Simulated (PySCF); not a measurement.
Several molecules and their computed UV-vis stick spectra, shuffled. Theory: TDDFT PBE0/def2-SVPD, vertical, gas phase, core orbitals frozen in the response (PySCF 2.14.0, density-fitted response routines). Geometries: PBE0-D3(BJ)/def2-SVP; one conformer of each isolated species. Triplets are in the Tamm–Dancoff approximation. Relativistic effects are left out although some hold elements past zinc.

A. `[Se]=CC1CC1`
B. `COC1CCCCC1`
C. `CN1C=CC=C1`
D. `[SiH3]OBP`

Lowest singlet levels (six at most, fewer where fewer were computed) with oscillator strengths:

1. 242 nm (f 0.036); 212 nm (f 0.013); 195 nm (f 0.031); 188 nm (f 0.086); 183 nm (f 0.012); 172 nm (f 0.009); T1 4.24 eV
2. 180 nm (f 0.011); 169 nm (f 0.010); 167 nm (f 0.005); 162 nm (f 0.006); 154 nm (f 0.010); 152 nm (f 0.010); T1 6.74 eV
3. 567 nm (f 0.000); 255 nm (f 0.392); 222 nm (f 0.000); 220 nm (f 0.035); 209 nm (f 0.063); 204 nm (f 0.067); T1 1.73 eV
4. 216 nm (f 0.000); 198 nm (f 0.126); 194 nm (f 0.028); 193 nm (f 0.018); 189 nm (f 0.001); 185 nm (f 0.030); T1 4.28 eV

Question: Which spectrum belongs to which structure?

Answer: 1 = D, 2 = B, 3 = A, 4 = C.
- A: S1 at 2.19 eV, HOMO→LUMO (100%); Löwdin shares by element: HOMO selenium 78%, carbon 15% or more; LUMO carbon 49% or more, selenium 41%; HOMO -6.06 and LUMO -2.25 eV; point group Cs, 2 of its 6 listed states under f = 0.0005.
- B: S1 at 6.87 eV, HOMO→LUMO (85%), HOMO→LUMO+1 (13%); Löwdin shares by element: HOMO oxygen 52%, carbon 27% or more (atoms not listed hold the other 21%); LUMO carbon 25% or more, hydrogen 7% or more (atoms not listed hold the other 68%); HOMO -7.23 and LUMO 0.73 eV.
- C: S1 at 5.74 eV, HOMO→LUMO (95%); Löwdin shares by element: HOMO carbon 84% or more (atoms not listed hold the other 17%); LUMO carbon 34% or more, hydrogen 32% or more (atoms not listed hold the other 34%); HOMO -6.07 and LUMO 0.73 eV.
- D: S1 at 5.13 eV, HOMO→LUMO (89%); Löwdin shares by element: HOMO phosphorus 56%, boron 16%, oxygen 11%, hydrogen 5% or more; LUMO boron 43%, phosphorus 20%, oxygen 18%, hydrogen 8% or more; HOMO -7.21 and LUMO -0.77 eV.

Timing: 4 timed runs behind this (TDDFT PBE0/def2-SVPD; inputs of 10 to 22 atoms) took 26 s to 2.8 min of wall time each, on one thread of AMD EPYC 7B13 (where recorded). Some hosts were shared, so the times are rough.
